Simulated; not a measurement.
The numbers below are computed, except where a source is named.
Sg IV, 103 electrons, occupied as [Hg] 5f14 6p5 6d3 7s1 (not the ground configuration). Code: a radial shooting solver on a logarithmic mesh with Libxc functionals. Model: scalar-relativistic Kohn-Sham, BLYP, spin-polarised, spherical densities, finite nucleus; open shells are filled with parallel spins first (spin-orbit coupling, left out, can overturn this in heavy ions); Fermi nuclear charge, rms radius 5.97 fm (estimated from 0.836 A^(1/3) + 0.57 fm).

Local quantities along the radius. ELF = 1/(1 + alpha^2) is the electron localisation function; alpha = (tau - tau_W)/tau_unif compares the Pauli kinetic energy density with that of the uniform gas (summed over spins); -r V(r) is the screened charge that the Kohn-Sham potential of spin up presents (atomic units); r v_xc is r times the local exchange-correlation potential of spin up (hartree bohr). tau is taken from the large components.

r (bohr),ELF,alpha,-r V(r),r v_xc
0.0014,0.999,0.02455,104.9,-0.2362
0.001913,0.999,0.03335,104.4,-0.2761
0.002592,0.998,0.04811,103.9,-0.3208
0.003542,0.994,0.07659,103.1,-0.3705
0.0048,0.982,0.1342,102.1,-0.4188
0.006557,0.932,0.2701,100.8,-0.4623
0.008887,0.747,0.5826,99.17,-0.4940
0.01214,0.427,1.159,97.01,-0.5186
0.01659,0.347,1.373,94.26,-0.5646
0.02248,0.560,0.8867,90.94,-0.6899
0.03071,0.746,0.5837,86.73,-0.8291
0.04162,0.655,0.7255,81.74,-0.8912
0.05686,0.364,1.321,75.64,-0.8982
0.07706,0.502,0.9968,68.81,-1.056
0.1053,0.696,0.6607,60.93,-1.237
0.1438,0.404,1.216,52.32,-1.191
0.1949,0.475,1.051,43.65,-1.327
0.2663,0.705,0.6467,34.91,-1.514
0.3609,0.366,1.317,27.08,-1.308
0.493,0.492,1.016,19.99,-1.375
0.6682,0.625,0.7750,14.02,-1.477
0.9128,0.467,1.068,9.454,-1.353
1.247,0.478,1.046,6.616,-1.263
1.69,0.441,1.127,5.042,-1.125
2.309,0.414,1.188,4.207,-0.9489
3.129,0.347,1.371,3.728,-0.6838
4.275,0.085,3.291,3.404,-0.4009
5.794,0.002,20.56,3.230,-0.2301

On this mesh the ELF has minima near r = 0.014, 0.057, 0.17, 0.42 bohr, which separate the shells, and maxima near 0.031 (0.75), 0.11 (0.70), 0.27 (0.71), 0.57 (0.64), 1.2 (0.48).

The run behind this needed 0.36 s of wall time on one thread of AMD EPYC 7R43. The host was shared with other jobs, which can slow a run.
